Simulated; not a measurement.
Reactions of C₂H₅GeN, SMILES `C#[C][GeH2][NH2]`.

Program: an electronic-structure code. Geometries: PBE0-D4/def2-TZVP. ΔE: electronic, gas phase. CBS: MP2 limit from def2 TZ/QZ plus the TZ coupled-cluster correction, frozen cores. This one scheme is used for every species, atoms too. Open shells (•) are unrestricted, without spin–orbit coupling. Spin–orbit coupling would lower the free atoms: a little for C; clearly for Ge. Bonds to Ga, Ge, Se are less sure, by a few kJ/mol each and by 10 to 20 or more in all where they break to atoms, as the def2 sets lack core-valence functions. Scalar relativity is left out up to krypton. Each species was taken in one conformer, which may not be the lowest.

Order these by ΔE at CCSD(T)/CBS, lowest first. (An estimate is asked.)
A. `C#[C][GeH2][NH2]` → `C1=[N][GeH2][CH2]1`
B. `C#[C][GeH2][NH2]` + H–F → `C#[C][GeH2][F]` + NH₃
C. `C#[C][GeH2][NH2]` → 2 C• + Ge• + 5 H• + N•
D. `C#[C][GeH2][NH2]` → `[GeH3][N]1C=C1`
E. `C#[C][GeH2][NH2]` + `CCl` → `C#[C][GeH2][CH2]Cl` + NH₃
F. `C#[C][GeH2][NH2]` + H₂Se → `C#C[SeH]` + `[NH2][GeH3]`
G. `C#[C][GeH2][NH2]` + `[CH3][Ga]([OH])[CH2]Cl` → `C#[C][GeH2][CH2]Cl` + `[CH3][Ga]([NH2])[OH]`

B (-48.4 kJ/mol), G (-35.1 kJ/mol), A (-7.6 kJ/mol), E (+20.6 kJ/mol), F (+69.0 kJ/mol), D (+261.9 kJ/mol), C (+3251.1 kJ/mol).

Largest T1 diagnostic: 0.013, for `[CH3][Ga]([NH2])[OH]`.

Wall times of runs on species here (2 to 11 atoms): PBE0-D4/def2-TZVP relaxation (13 runs), 0.76 s to 3.9 min each; PBE0-D4/def2-TZVP vibrational analysis (11 runs), 1.2 s to 3.1 min each. They ran on 2 to 4 threads of various AMD EPYC, Arm Neoverse and Intel Xeon processors (where recorded). Some hosts were shared, so the times are rough. The program was a development build.
